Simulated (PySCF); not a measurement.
# Fm(62+): ionisation energy

Fm(62+) [Kr] 4d2 (3F) → Fm(63+) [Kr] 4d1 (2D), as a difference of total energies. All numbers are calculated (PySCF 2.14, the spin-free X2C one-electron Hamiltonian (Gaussian nucleus), in an even-tempered Gaussian basis (18 s from 10 bohr⁻², ratio 2.5; 14 p from 13 bohr⁻², ratio 2.5; 8 d from 13 bohr⁻², ratio 2.5; 4 f from 53 bohr⁻², ratio 2.7; 3 g from 80 bohr⁻², ratio 2.7)). Correlated levels: outer shells: [Ar] 3d10 frozen; virtual orbitals above 40 to 60 times the deepest correlated orbital energy dropped. The calculations carry no spin-orbit coupling.

```json
{"method": "UHF", "ionisation energy (eV)": "4110.8"}
{"method": "LDA", "ionisation energy (eV)": "4112.2"}
{"method": "PBE", "ionisation energy (eV)": "4112.7"}
{"method": "PBE0", "ionisation energy (eV)": "4112.7"}
{"method": "r2SCAN", "ionisation energy (eV)": "4112.5"}
{"method": "MP2 (outer shells)", "ionisation energy (eV)": "4110.5"}
{"method": "SCS-MP2 (outer shells)", "ionisation energy (eV)": "4110.5"}
```

Spin-orbit coupling is strong in these open shells (close to jj coupling). The scalar numbers leave it out and a first-order estimate fails, so it can dominate the gap to the real levels.

Breit and QED terms and the two-electron picture change are absent.

For comparison: 4160 ± 15 eV (theoretical estimate listed by NIST; NIST Atomic Spectra Database, ionization energies).
